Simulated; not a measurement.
Problem. The table gives one normalised radial function P(r) = r R(r) of Cm34+ in [Kr] 4d10 4f14 5s2 (r in bohr). Method: scalar-relativistic Kohn-Sham, PBE, spin-polarised, spherical densities, finite nucleus; Fermi nuclear charge, rms radius 5.8153 fm; computed with a radial shooting solver on a logarithmic mesh with Libxc functionals.

r,P
0.0005925,0.0034
0.0007715,0.0051
0.0009966,0.0077
0.001298,0.0116
0.001676,0.0174
0.002183,0.0263
0.00282,0.0390
0.003672,0.0584
0.004743,0.0855
0.006176,0.1251
0.007978,0.1775
0.01039,0.2479
0.01342,0.3301
0.01747,0.4197
0.02257,0.4897
0.02939,0.5050
0.03796,0.4149
0.04943,0.1720
0.06386,-0.1924
0.08315,-0.5684
0.1074,-0.6925
0.1399,-0.3484
0.1807,0.3643
0.2352,0.9492
0.3039,0.7409
0.3957,-0.3139
0.5111,-1.3496
0.6656,-1.5256
0.8597,-0.9090
1.119,-0.2774
1.446,-0.0416
1.883,-0.0023

Which n and l does it have? It may be an empty orbital.

Solution. n = 5, l = 1: the number of nodes gives n - l - 1 = 3, the rise at small r (about r^(l+1), flatter next to the nucleus through relativity) gives l, and the extent must fit the shell. The curve is that of 5p. 5p (empty): eigenvalue -1130.4 eV, 3 radial nodes at r = 0.0562, 0.160, 0.370 bohr, <r> = 0.611 bohr, 90 % of the charge inside 0.853 bohr.

Cost: the calculation behind this took 0.22 s (wall time) on one thread (processor not recorded).
